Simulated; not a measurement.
Ideal-gas functions of `F[SiH2]O[SiH2]` radical at 500 K and 1 bar, from a frequency run at PBE0-D4/def2-TZVP.

Molar mass 95.2 g/mol, point group C1 (symmetry number 1), electronic degeneracy 2, moments of inertia 38.989, 228.239, 253.273 u Å². Harmonic wavenumbers (cm⁻¹, unscaled): 28, 66, 81, 327, 599, 694, 725, 744, 785, 878, 917, 954, 980, 1132, 2165, 2208, 2254, 2275.

Use S(trans) = R[1.5 ln M + 2.5 ln T − 1.1517]; rotational temperatures θ = 24.2544 K / I; S(rot) = R[ln(√π/σ · √(T³/θAθBθC)) + 1.5]; for each mode x = 1.438777 ν̃/T, S = R[x/(eˣ − 1) − ln(1 − e⁻ˣ)] and H = RT x/(eˣ − 1); 1 cm⁻¹ = 0.0119627 kJ/mol; R = 8.31446 J/(mol·K).

By hand: the entropy, in J/(mol·K).

Translation 176.4. Rotation: θ = 0.6221, 0.1063, 0.0958 K, giving 115.8. Vibration, mode by mode: 29.26, 22.14, 20.44, 9.12, 4.75, 3.82, 3.56, 3.41, 3.11, 2.52, 2.30, 2.12, 2.00, 1.41, 0.12, 0.11, 0.10, 0.09, in all 110.4. Electronic 5.8. Sum 408.4 J/(mol·K).

By hand: H − E and G − E in kJ/mol, counted from the electronic energy.

Zero-point energy ½ × 17812 × 0.0119627 = 106.5; thermal vibration 24.3; translation, rotation and pV give 4 RT = 16.6. H − E = 147.4 kJ/mol, and G − E = 147.4 − 500 × 408.4/1000 = -56.8 kJ/mol.

Vibration gives 27 % of the entropy, 71.8 J/(mol·K) of it from the modes under 150 cm⁻¹: soft modes count most, and the harmonic formula is weakest for them. The sum counts one conformer and one mirror image; others add a mixing term.

Wall-clock times of runs on this molecule (8 atoms): PBE0-D4/def2-TZVP relaxation, 60 s; PBE0-D4/def2-TZVP vibrational analysis, 82 s. They ran on 4 threads of Arm Neoverse V1. The hosts were shared, and the program was a development build.
